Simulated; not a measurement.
`[OH][GeH2][NH][SiH](O)Cl` + `CO[SiH](O)F` → `C[O][GeH2][OH]` + `O[Si@H](F)N[Si@H](O)Cl`  (redistribution)

Program: an electronic-structure code. Geometries: PBE0-D4/def2-TZVP. ΔE: electronic, gas phase. CBS: MP2 limit from def2 TZ/QZ plus the TZ coupled-cluster correction, frozen cores. DFT in def2-TZVPP. B3LYP here is the variant with VWN-RPA as its local correlation; programs differ in this. For Ge outer-core shells are correlated without core-valence functions, which leaves a few kJ/mol of doubt a bond. Scalar relativity is left out up to krypton. Each species was taken in one conformer, which may not be the lowest.

```
          level  ΔE (kJ/mol)  difference from CCSD(T)/CBS
         PBE-D4         27.6                         -5.9
      r2SCAN-D4         29.9                         -3.6
         B2PLYP         31.3                         -2.2
            PBE         27.3                         -6.2
           PBE0         29.6                         -3.9
          B3LYP         30.0                         -3.5
  HF/def2-TZVPP         32.5                         -1.0
CCSD/def2-TZVPP         33.0                         -0.5
 MP2/def2-QZVPP         33.6                          0.1
   HF/CBS(def2)         32.2                         -1.3
    CCSD(T)/CBS         33.5                            0
```

Largest T1 diagnostic among the species: 0.012.

CCSD(T)/CBS has its own doubt, a few kJ/mol and more with outer-core shells, so smaller differences from it don't rank the levels.

Wall-clock times of runs on species here (10 to 12 atoms): PBE0-D4/def2-TZVPP single point (4 runs), 1.5 to 6.5 s each on 2 to 4 threads, plus one NVIDIA H100 GPU for 2 of the runs; PBE0-D4/def2-TZVP vibrational analysis (2 runs), 73 s to 1.8 min each on 4 threads. The processor was AMD EPYC 7R13 (where recorded). Some hosts and some GPUs were shared, and the program was a development build.
